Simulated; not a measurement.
The same ligand exchange along the group O, S, Se, Te.

Program: an electronic-structure code. Geometries: PBE0-D4/def2-TZVP. ΔE: electronic, gas phase. CBS: MP2 limit from def2 TZ/QZ plus the TZ coupled-cluster correction, frozen cores. This one scheme is used for every species. DFT in def2-TZVPP. def2 core potentials past Kr. For Se, Te outer-core shells are correlated without core-valence functions, which leaves a few kJ/mol of doubt a bond. Scalar relativity is left out up to krypton. One conformer a species, not always the lowest.

```tsv
reaction	CCSD(T)/CBS(def2) (kJ/mol)
`CCO[SiH3]` + NH₃ → `N[SiH3]` + ethanol	?
`CCS[SiH3]` + NH₃ → `N[SiH3]` + `CCS`	14
`CC[Se][SiH3]` + NH₃ → `N[SiH3]` + `CC[SeH]`	20
`CC[Te][SiH3]` + NH₃ → `N[SiH3]` + `CC[TeH]`	20
```

Question: Fill in the missing values. (Estimate.)

Answer: The calculation gave: `CCO[SiH3]` + NH₃ → `N[SiH3]` + ethanol: +47.7 kJ/mol.

Largest T1 diagnostic: 0.010, for `CCO[SiH3]`.

Wall times of runs on species here: PBE0-D4/def2-TZVP vibrational analysis (10 runs), 7.5 s to 6.6 min each. They ran on 2 to 4 threads of various AMD EPYC, Arm Neoverse and Intel Xeon processors (where recorded). Some shared hosts; development build.
